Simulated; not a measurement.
The radon ion Rn2+ inside a hard spherical wall (all orbitals vanish at R), configuration held at [Hg] 6p4 and not refilled when levels cross. Method: scalar-relativistic Kohn-Sham, PBEsol, spin-polarised, spherical densities, finite nucleus; open shells are filled with parallel spins first (spin-orbit coupling, left out, can overturn this in heavy ions); Fermi nuclear charge, rms radius 5.6915 fm; computed with a radial shooting solver on a logarithmic mesh with Libxc functionals. Eigenvalues in eV for spin up, with the zero of energy where the potential of the charges vanishes at infinity; a dash marks a level that is unbound or too diffuse for the functional's potential to be trusted. A positive occupied level is held by the wall or, in an anion where self-interaction has pushed it up, behind a barrier. The pressure on the wall is -dE/dV.

R (bohr)  E (hartree)  kinetic (hartree)    e(5p)    e(5d)    e(6s)    e(6p)  e(7s, empty)  e(6d, empty)  pressure (GPa)
free      -23540.1850          26971.039  -147.69  -66.159  -41.153  -25.657       -11.790       -11.034               0
20        -23540.1850          26971.039  -147.69  -66.159  -41.153  -25.657       -11.790       -11.034        < 0.0001
10        -23540.1850          26971.039  -147.69  -66.159  -41.153  -25.657       -11.777       -11.030        < 0.0001
7         -23540.1846          26971.044  -147.67  -66.143  -41.140  -25.643       -11.230       -10.822          0.0381
6         -23540.1817          26971.078  -147.58  -66.051  -41.066  -25.563       -10.021       -10.324           0.462
5         -23540.1574          26971.301  -147.06  -65.556  -40.671  -25.095        -6.320        -8.692            5.37
3.5       -23539.5933          26974.772  -141.89  -60.686  -36.316  -18.998        20.439         4.125             230

Time and hardware: 7 timed runs behind this took 0.35 to 0.38 s of wall time each (median 0.37 s), on one thread (processor not recorded).
